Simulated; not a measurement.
Reactions of CH5BClFOSi (`FCB(Cl)O[SiH3]`).

Isolated molecules relaxed with PBE0-D4/def2-TZVP; ΔE leaves out vibrations. CCSD(T)/CBS adds triple-zeta CCSD(T) − MP2 to the extrapolated MP2 energy (def2 sets, frozen cores). This one scheme is used for every species. DFT in def2-TZVPP. Triplets are unrestricted, without spin–orbit coupling. For Ge outer-core shells are correlated without core-valence functions, which leaves a few kJ/mol of doubt a bond. Scalar relativity is left out up to krypton. Each species was taken in one conformer, which may not be the lowest.

```
                                                                           reaction  ωB97X-V (kJ/mol)  ωB97M-V (kJ/mol)  MP2/CBS(def2) (kJ/mol)  CCSD/CBS(def2) (kJ/mol)  CCSD(T)/CBS(def2) (kJ/mol)
                             `FCB(Cl)O[SiH3]` → `[CH2]` (triplet) + `FB(Cl)O[SiH3]`               265               254                     254                      236                         248
   `FCB(Cl)O[SiH3]` + `[NH2][Al]([OH])[F]` → `[NH2][Al]([F])[O][SiH3]` + `OB(Cl)CF`               -15               -14                     -11                      -13                         -12
                                    `FCB(Cl)O[SiH3]` + H₂S → `[SiH3]OB(S)Cl` + `CF`               -58               -57                     -68                      -59                         -61
                                           `FCB(Cl)O[SiH3]` → `OB(Cl)CF` + `[SiH2]`               343               329                     358                      334                         336
`FCB(Cl)O[SiH3]` + `N=[C]1[CH2][GeH2]1` → `[SiH3]/N=[C]1/[CH2][GeH2]1` + `OB(Cl)CF`                50                48                      44                       52                          48
              `FCB(Cl)O[SiH3]` + `OB(O)O[SiH3]` → `OB(O[SiH3])O[SiH3]` + `OB(Cl)CF`                22                22                      25                       24                          24
                        `FCB(Cl)O[SiH3]` + `OB[SiH3]` → `FCOB[SiH3]` + `[SiH3]OBCl`                48                52                      56                       53                          53
             `FCB(Cl)O[SiH3]` + `[CH3][Ge][OH]` → `[CH3][Ge][O][SiH3]` + `OB(Cl)CF`                 1                 1                       1                        1                           1
                      `FCB(Cl)O[SiH3]` + `OB[SiH3]` → `[SiH3]BO[SiH3]` + `OB(Cl)CF`                18                18                      19                       18                          19
                                    `FCB(Cl)O[SiH3]` + NH₃ → `NB(Cl)CF` + `O[SiH3]`                17                17                      18                       19                          19
```

Largest T1 diagnostic: 0.014, for `OB[SiH3]`.

Wall times of runs on species here (3 to 13 atoms): PBE0-D4/def2-TZVPP single point (23 runs), 0.25 to 6.5 s each on 2 to 4 threads, plus one NVIDIA H100 GPU for one of the runs; wB97X-V/def2-TZVPP single point (23 runs), 0.45 to 16 s each on 2 to 4 threads, plus one NVIDIA H100 GPU for one of the runs; B97M-V/def2-TZVPP single point (20 runs), 0.55 to 14 s each on 2 to 4 threads; CCSD(T)/def2-TZVPP single point (23 runs), 0.3 s to 9.7 min each on 2 to 4 threads, plus one NVIDIA H100 GPU for 5 of the runs; PBE0-D4/def2-TZVP relaxation (23 runs), 0.6 s to 2 min each on 2 to 4 threads, plus one NVIDIA H100 GPU for one of the runs; PBE0-D4/def2-TZVP vibrational analysis (20 runs), 0.9 s to 7.9 min each on 2 to 4 threads. They ran on various AMD EPYC, Arm Neoverse and Intel Xeon processors (where recorded). Some hosts and some GPUs were shared with other jobs. The program was a development build.
